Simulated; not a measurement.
Reactions of C3H9InO (`CC[O][InH][CH3]`).

Gas-phase electronic energies from the program, PBE0-D4/def2-TZVP geometries. CCSD(T)/CBS adds triple-zeta CCSD(T) − MP2 to the extrapolated MP2 energy (def2 sets, frozen cores). DFT in def2-TZVPP. B3LYP here is the variant with VWN-RPA as its local correlation; programs differ in this. def2 core potentials past Kr. For Br, Ge, In, Sn outer-core shells are correlated without core-valence functions, which leaves a few kJ/mol of doubt a bond. Scalar relativity is left out up to krypton. One conformer a species, not always the lowest.

```json
{"reaction": "`CC[O][InH][CH3]` + `CCS` → `[CH3][InH][SH]` + diethyl ether", "B3LYP-D4 (kcal/mol)": "-10.2"}
{"reaction": "`CC[O][InH][CH3]` + `CNB(F)S` → `CN(C)B(F)S` + `C[O][InH][CH3]`", "B3LYP-D4 (kcal/mol)": "8.3"}
{"reaction": "`CC[O][InH][CH3]` + `N#[C][SnH3]` → `CC[O][InH2]` + `[CH3][SnH2][C]#N`", "B3LYP-D4 (kcal/mol)": "-0.2"}
{"reaction": "`CC[O][InH][CH3]` + `C=C=C(C)F` → `CC=C=C(C)F` + `C[O][InH][CH3]`", "B3LYP-D4 (kcal/mol)": "0.5"}
{"reaction": "`CC[O][InH][CH3]` + `COCF` → `C[O][InH][CH3]` + `CCOCF`", "B3LYP-D4 (kcal/mol)": "0.5"}
{"reaction": "`CC[O][InH][CH3]` + `[F][Al]([F])[O][SiH3]` → `[CH3][InH][O][SiH3]` + `CC[O][Al]([F])[F]`", "B3LYP-D4 (kcal/mol)": "-0.3"}
{"reaction": "`CC[O][InH][CH3]` + `[OH][GeH2][OH]` → `C[O][GeH2][OH]` + `CC[O][InH2]`", "B3LYP-D4 (kcal/mol)": "19.6"}
{"reaction": "`CC[O][InH][CH3]` + `ClB(Cl)Br` → `[CH3][InH][Br]` + `CCOB(Cl)Cl`", "B3LYP-D4 (kcal/mol)": "-45.8"}
{"reaction": "`CC[O][InH][CH3]` + `C#CCC[SiH3]` → `[CH3][InH][CH2][SiH3]` + `C#CCOCC`", "B3LYP-D4 (kcal/mol)": "19.4"}
{"reaction": "`CC[O][InH][CH3]` + `C=C(O)C=N` → `C=C(C=N)OC` + `CC[O][InH2]`", "B3LYP-D4 (kcal/mol)": "25.4"}
```

Q: Give the CCSD(T)/CBS values in the same order. (An estimate is asked.)

A: Computed: -8.9, 9.0, -0.6, 1.2, 0.7, 0.2, 22.4, -44.1, 19.4, 27.2 kcal/mol.

Largest T1 diagnostic: 0.016, for `CC[O][InH2]`.

Wall-clock times of runs on species here (4 to 15 atoms): PBE0-D4/def2-TZVPP single point (27 runs), 0.8 to 39 s each on 2 to 4 threads, plus one NVIDIA H100 GPU for 2 of the runs; CCSD(T)/def2-TZVPP single point (27 runs), 3.2 s to 13 min each on 2 to 4 threads, plus one NVIDIA H100 GPU for 6 of the runs. They ran on various AMD EPYC, Arm Neoverse and Intel Xeon processors (where recorded). Some hosts and some GPUs were shared with other jobs. The program was a development build.
